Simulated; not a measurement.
Total energies of LaCp2F(THF) (C₁₄H₁₈FLaO) from the program at PBE0-D4/def2-TZVP, gas phase (1 Eh = 27.2114 eV = 2625.5 kJ/mol). The reference geometry is relaxed at PBE-D4/def2-SVP.

Cartesian coordinates in Å:
```
La -0.058 -1.232 -0.450
C -0.274 -1.537 -3.260
C 1.051 -1.981 -2.956
C 1.819 -0.846 -2.578
C 0.972 0.304 -2.655
C -0.316 -0.122 -3.086
H -1.101 -2.167 -3.616
H 1.416 -3.016 -3.012
H 2.880 -0.852 -2.293
H 1.279 1.342 -2.465
H -1.187 0.522 -3.264
C -2.612 -2.193 0.315
C -2.894 -1.174 -0.646
C -2.584 0.085 -0.055
C -2.113 -0.158 1.271
C -2.136 -1.563 1.502
H -2.768 -3.273 0.178
H -3.302 -1.330 -1.654
H -2.724 1.068 -0.526
H -1.830 0.610 2.006
H -1.843 -2.075 2.429
F 1.156 -2.673 0.671
O 1.098 0.678 0.815
C 1.616 0.414 2.154
C 1.976 1.789 2.707
C 0.914 2.687 2.052
C 0.816 2.091 0.649
H 2.466 -0.289 2.060
H 0.816 -0.079 2.752
H 1.953 1.817 3.814
H 2.995 2.087 2.379
H -0.056 2.589 2.583
H 1.189 3.759 2.037
H -0.188 2.194 0.186
H 1.573 2.521 -0.044
```

```
            state                    geometry  energy (Eh)
 charge 0 singlet                   reference   -750.60106
 charge 1 doublet                   reference   -750.32224
 charge 1 doublet  relaxed at PBE-D4/def2-SVP   -750.33572
charge -1 doublet                   reference   -750.57470
```

In the def2 sets La takes a core potential; there is no spin–orbit coupling. Single mean-field runs in def2-TZVP are fitted with def2-universal-jkfit.

(1) Work out the vertical ionisation energy to the doublet.

(2) Work out the vertical electron affinity, to the doublet.

(3) Give the fundamental gap IE − EA, the Mulliken electronegativity (IE + EA)/2 and the hardness (IE − EA)/2.

(4) How much does the charge 1 doublet relax, and what is the adiabatic ionisation energy?

(1) E(charge 1 doublet) − E(charge 0 singlet) = -750.32224 − (-750.60106) = 0.27882 Eh = 7.59 eV. For comparison, −ε of the highest occupied level is 6.12 eV at this level, 1.47 eV less.

(2) E(charge 0 singlet) − E(charge -1 doublet) = -750.60106 − (-750.57470) = -0.02636 Eh = -0.72 eV; negative, so the extra electron isn't bound. The basis lacks diffuse functions, which makes affinities too small.

(3) From the values in Eh: IE − EA = 0.27882 − (-0.02636) = 0.30518 Eh = 8.30 eV; (IE + EA)/2 = 3.43 eV; (IE − EA)/2 = 4.15 eV. The HOMO–LUMO gap of the same run is 5.76 eV, 2.54 eV smaller than the fundamental gap.

(4) Relaxation: -750.32224 − (-750.33572) = 0.01348 Eh = 0.37 eV. Adiabatic ionisation energy: 0.26534 Eh = 7.22 eV, without zero-point energy. 

At PBE0-D4/def2-TZVP the highest occupied level of the charge -1 doublet lies above zero (up to 1.82 eV). By energy differences it is unbound by 0.72 eV (vertical, against the charge 0 singlet, at PBE0-D4/def2-TZVP) and held by the finite basis.

Run times: 4 timed runs behind this (PBE0-D4/def2-TZVP single point; inputs of 35 atoms) took 6.5 to 15 s of wall time each, on one NVIDIA H100 GPU, with 2 threads of AMD EPYC 7R13. Launch command: `dft run in.yaml --threads 2 --pin off --events-out ev --progress --plain --max-ram 32768MiB --backend cuda --devices 0, --max-vram 18GiB`. The hosts and some GPUs were shared, so the times are rough. The program was a development build.
